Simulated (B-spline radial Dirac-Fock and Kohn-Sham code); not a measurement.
## Form factor and incoherent scattering function of Re¹⁶⁺

System: Re¹⁶⁺ in the configuration [Kr] 4d10 4f11 5s2.

Input of the calculation (task.json; shells as n, l, electrons):

```json
{"items": [{
  "Z": 75,
  "q": 16,
  "cfg": [[1, 0, 2], [2, 0, 2], [2, 1, 6], [3, 0, 2], [3, 1, 6], [3, 2, 10], [4, 0, 2], [4, 1, 6], [4, 2, 10], [4, 3, 11], [5, 0, 2]],
  "A": 187,
  "rrms": 5.3698,
  "do": ["scatter"],
  "s": [0.0, 0.04, 0.05, 0.06, 0.08, 0.09, 0.12, 0.15, 0.19, 0.23, 0.29, 0.37, 0.46, 0.58, 0.72, 0.91, 1.14, 1.43, 1.79, 2.24, 2.81, 3.53, 4.42],
  "pz": [0, 0.1, 0.2, 0.3, 0.4, 0.5, 0.6, 0.8, 1.0, 1.2, 1.4, 1.6, 1.8, 2.0, 2.5, 3.0, 4.0, 5.0, 7.0, 10.0, 15.0, 20.0, 30.0, 40.0, 60.0, 100.0],
  "hv_scatter": [2000, 5000, 8047.8, 17479.3, 20000, 100000, 200000, 500000]
}]}
```

Command: `python xray_run.py task.json out`

These are calculated numbers from a radial B-spline solver; the model is Dirac-Fock densities. f₀ is the Fourier transform of the spherical electron density, S the Waller-Hartree incoherent function, and s = sin θ/λ.

| s (Å⁻¹) | f₀ | S |
| --- | --- | --- |
| 0 | 59.000 | 0.000 |
| 0.04 | 58.875 | 0.121 |
| 0.05 | 58.805 | 0.188 |
| 0.06 | 58.720 | 0.270 |
| 0.08 | 58.504 | 0.476 |
| 0.09 | 58.374 | 0.599 |
| 0.12 | 57.896 | 1.044 |
| 0.15 | 57.292 | 1.591 |
| 0.19 | 56.306 | 2.451 |
| 0.23 | 55.131 | 3.424 |
| 0.29 | 53.072 | 5.011 |
| 0.37 | 49.911 | 7.214 |
| 0.46 | 46.034 | 9.656 |
| 0.58 | 40.775 | 12.771 |
| 0.72 | 35.052 | 16.226 |
| 0.91 | 28.590 | 20.547 |
| 1.14 | 22.942 | 25.084 |
| 1.43 | 18.520 | 29.986 |
| 1.79 | 15.398 | 35.097 |
| 2.24 | 12.719 | 39.868 |
| 2.81 | 9.762 | 43.927 |
| 3.53 | 7.013 | 47.387 |
| 4.42 | 5.296 | 50.343 |

f₀ starts at the number of electrons, 59, and has fallen to half at s ≈ 0.88 Å⁻¹. The sum of ⟨r²⟩ over the electrons is 10.59 bohr².
